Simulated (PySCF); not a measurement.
A GIAO shielding run with PySCF 2.14.0 with density-fitted response routines (density fitting, scalar relativity only through the core potential, gas phase) on RuCp(CO)2(NCS) (SMILES [O+]#[C-]->[Ru+]1234(<-[C-]#[O+])([N]=C=S)<-[cH]5[cH]->1[cH]->2[cH-]->3[cH]->45):

```
$ OMP_NUM_THREADS=1 python probes_run.py task.json out

{"job": {"kind": "nmr", "xc": "B3LYP", "basis": {"default": "pcSseg-1", "Ru": "def2-TZVP"}, "pop": false}, "charge": 0, "multiplicity": 1}
Ru     0.015129     0.169782    -0.403986
C      1.200291    -0.547152     1.371533
C     -0.175856    -0.713799     1.684044
C     -0.814429     0.551882     1.661011
C      0.185022     1.533265     1.330436
C      1.422879     0.856870     1.156372
H      1.948462    -1.336050     1.327090
H     -0.677860    -1.668546     1.835202
H     -1.864305     0.745761     1.872177
H      0.030379     2.609253     1.264565
H      2.378894     1.326427     0.928102
C      1.287299     0.108254    -1.767564
O      2.100668     0.089310    -2.568502
C     -1.093176     1.257337    -1.443653
O     -1.773173     1.943312    -2.051874
N     -0.898447    -1.468280    -1.145691
C     -1.351113    -2.202439    -1.962017
S     -1.976994    -3.238246    -3.009516
```

Hardware: 1 thread of an AMD EPYC, shared host. The job also computes ring-centre shieldings.

Task: How large is the calculation?

Result: 108 electrons, 276 basis functions and 1492 auxiliary functions.

Task: How long does it take, and how much memory does it need?

Result: 2.2 min of wall time, with 17 SCF cycles and 5 response iterations; peak memory 1.6 GiB. Times on a shared host scatter by some tens of per cent.

Task: And these other runs on the same molecule and hardware: GIAO shielding at PBE0/pcSseg-1 (def2-TZVP on Ru)?

Result: PBE0/pcSseg-1 (def2-TZVP on Ru): 276 functions, 3.7 min.
